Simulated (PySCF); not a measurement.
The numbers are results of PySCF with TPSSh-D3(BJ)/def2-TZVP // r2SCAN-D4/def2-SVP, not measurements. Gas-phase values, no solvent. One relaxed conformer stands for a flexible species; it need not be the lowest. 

Reference species: [Hf(CH3)4] (neutral, multiplicity 1).

* **HOMO**: -6.69 eV
* **mean distance from the central atom to its bonded neighbours**: 2.218 Å
* **charge on the central atom (Mulliken)**: 1.36 e

Changed species: [Hf(CH3)2(Br)2] (2 of 4 CH3 replaced by Br; the reference has 0 of 4 CH3 replaced by Br).

Q: Predict the effect on the HOMO, mean distance from the central atom to its bonded neighbours and charge on the central atom (Mulliken).

A: the HOMO decreases by 0.76 eV, to -7.45 eV; the mean distance from the central atom to its bonded neighbours rises by 0.130 Å, to 2.348 Å; the charge on the central atom (Mulliken) drops by 0.14 e, to 1.22 e.
